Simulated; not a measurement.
System: trifluoro(methyl)silane, CH3F3Si, charge 0, multiplicity 1. 
Structure (B3LYP-D3(BJ)/def2-TZVP minimum search):
SMILES: F[Si](F)(F)C
```xyz
8

Si     0.0359     0.0000    -0.0011
F      0.6098     1.3926    -0.4934
F      0.5927    -1.1086    -0.9871
F      0.6652    -0.2858     1.4249
C     -1.7960     0.0018     0.0534
H     -2.2085     0.2000    -0.9369
H     -2.1581     0.7710     0.7369
H     -2.1700    -0.9647     0.3943
```

Dipole moments at this geometry, in debye (magnitudes).

```tsv
level	program	dipole (D)
SVWN5/def2-TZVPD	unnamed code	2.46
BLYP/def2-TZVPD	unnamed code	2.35
revPBE/def2-TZVPD	unnamed code	2.33
B97M-V/def2-TZVPD	unnamed code	2.40
B3LYP/def2-TZVPD	unnamed code	2.43
PBE0/def2-TZVPD	unnamed code	2.45
BHLYP/def2-TZVPD	unnamed code	2.51
r2SCANh/def2-TZVPD	unnamed code	2.42
HSE06/def2-TZVPD	unnamed code	2.45
CAM-B3LYP/def2-TZVPD	unnamed code	2.47
LC-wPBE/def2-TZVPD	unnamed code	2.46
wB97M-V/def2-TZVPD	unnamed code	2.41
wB97X-V/def2-TZVPD	unnamed code	2.43
CCSD(T)/aug-cc-pV(D+d)Z	unnamed code	2.41
```
